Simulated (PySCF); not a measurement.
Electronic structure of Po⁺ (polonium, charge +1) at the UHF level

Configuration: [Xe] 4f14 5d10 6s2 6p3, high-spin 4S determinant. Calculation: PySCF 2.14, in cc-pVTZ-PP with ECP60MDF (5s4p3d1f, 39 functions); scalar relativity through the core potential.

```
Total energy             : -236.457496 hartree
One-electron energy      : -404.9715 hartree
Hartree (Coulomb) energy : 185.5406 hartree
Exchange energy          : -17.0265 hartree
⟨S²⟩                     : 3.7546
⟨L²⟩                     : 0.000
Sum of ⟨r⟩               : 31.20 bohr
Sum of ⟨r²⟩              : 56.33 bohr²
Time after the integrals : 0.14 s of wall time on 1 thread of Neoverse-V1 (shared host)
```

```
shell  electrons  mean orbital energy (eV)  rms radius, mean of both spins (bohr)
 5s α          1                   -205.77                                  0.875
 5s β          1                   -205.23                                  0.875
 5p α          3                   -135.96                                  0.990
 5p β          3                   -135.54                                  0.990
 5d α          5                   -51.300                                   1.26
 5d β          5                   -50.759                                   1.26
 6s α          1                   -32.884                                   2.20
 6s β          1                   -26.395                                   2.20
 6p α          3                   -17.913                                   2.80
```

Energies and moments cover only the electrons outside the core potential. Spin-orbit coupling, which splits the p, d and f shells strongly at this Z, is absent. Spin-orbit coupling is strong in this species (close to jj coupling), so the high-spin LS determinant is a model state, not a physical level.
